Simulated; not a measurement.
Computed with an electronic-structure code on PBE0-D4/def2-TZVP structures; ΔE is electronic, products minus reactants. CCSD(T)/CBS adds triple-zeta CCSD(T) − MP2 to the extrapolated MP2 energy (def2 sets, frozen cores). This one scheme is used for every species. Functionals use def2-TZVPP. Elements past krypton have def2 core potentials. For Sn outer-core shells are correlated without core-valence functions, which leaves a few kJ/mol of doubt a bond. Each species was taken in one conformer, which may not be the lowest.

`C[NH][SnH]([F])[O]C` + CH₃OH → `C[O][SnH]([F])[O]C` + CH₃NH₂  (ligand exchange at the Sn–N bond)

`C[NH][SnH]([F])[O]C`:

Z-matrix (Å, degrees):
```
C
N 1 1.454
H 1 1.095 2 109.9
H 1 1.091 2 109.5 3 117.5
H 1 1.098 2 114.3 3 -121.5
Sn 2 1.998 1 120.9 3 -156.3
H 2 1.010 1 112.6 3 62.6
O 6 1.943 2 107.5 1 147.9
F 6 1.922 2 100.7 1 34.4
H 6 1.697 2 125.1 1 -86.5
C 8 1.412 6 120.9 2 -45.0
H 11 1.096 8 111.3 6 -81.4
H 11 1.094 8 108.0 6 159.9
H 11 1.097 8 112.6 6 40.4
```

CH₃OH:

```xyz
6

C     0.070   -0.323   -0.132
O    -0.264    1.045   -0.163
H     0.085   -0.672   -1.165
H    -0.667   -0.922    0.419
H     1.062   -0.502    0.303
H    -0.286    1.374    0.738
```

`C[O][SnH]([F])[O]C`:

Z-matrix (Å, degrees):
```
C
O 1 1.415
H 1 1.093 2 107.5
H 1 1.096 2 111.6 3 -118.7
H 1 1.095 2 112.2 3 119.1
Sn 2 1.933 1 120.7 3 -170.9
O 6 1.942 2 106.0 1 46.7
F 6 1.920 2 108.3 1 -63.9
H 6 1.689 2 111.0 1 176.1
C 7 1.412 6 121.8 2 -147.6
H 10 1.095 7 112.5 6 48.3
H 10 1.097 7 111.9 6 -73.9
H 10 1.093 7 107.6 6 167.6
```

CH₃NH₂:

Z-matrix (Å, degrees):
```
C
N 1 1.453
H 1 1.092 2 109.4
H 1 1.100 2 115.4 3 -121.6
H 1 1.092 2 109.4 3 116.8
H 2 1.012 1 110.6 3 62.6
H 2 1.012 1 110.6 3 -179.3
```

| level | ΔE (kcal/mol) |
| --- | --- |
| PBE | -5.9 |
| SCS-MP2/def2-QZVPP | -5.7 |

(1) What does CCSD(T)/CBS give? (Best estimate.)

Largest T1 diagnostic among the species: 0.014.

## Answers

(1) The program gave: -5.4 kcal/mol. The listed levels differ from it by -0.5, -0.3 kcal/mol.

In def2-TZVPP, CCSD(T) changes the Hartree–Fock value by +1.8 kcal/mol (the triples alone add +0.0 kcal/mol) and MP2 changes it by +2.0 kcal/mol.

CCSD(T)/CBS has its own doubt, a few kJ/mol and more with outer-core shells, so smaller differences from it don't rank the levels.

Wall times of runs on species here (6 to 14 atoms): PBE0-D4/def2-TZVPP single point (4 runs), 1.1 to 4.4 s each on 2 threads, plus one NVIDIA H100 GPU for 2 of the runs; CCSD(T)/def2-TZVPP single point (4 runs), 6.5 to 11 s each on 2 threads, plus one NVIDIA H100 GPU for 2 of the runs; PBE0-D4/def2-TZVP relaxation (4 runs), 4.4 to 56 s each on 2 threads, plus one NVIDIA H100 GPU for 2 of the runs; CCSD(T)/def2-QZVPP single point, 87 s on 2 threads. The processor was AMD EPYC 7R13 (where recorded). Some hosts and some GPUs were shared, so the times are rough. The program was a development build.
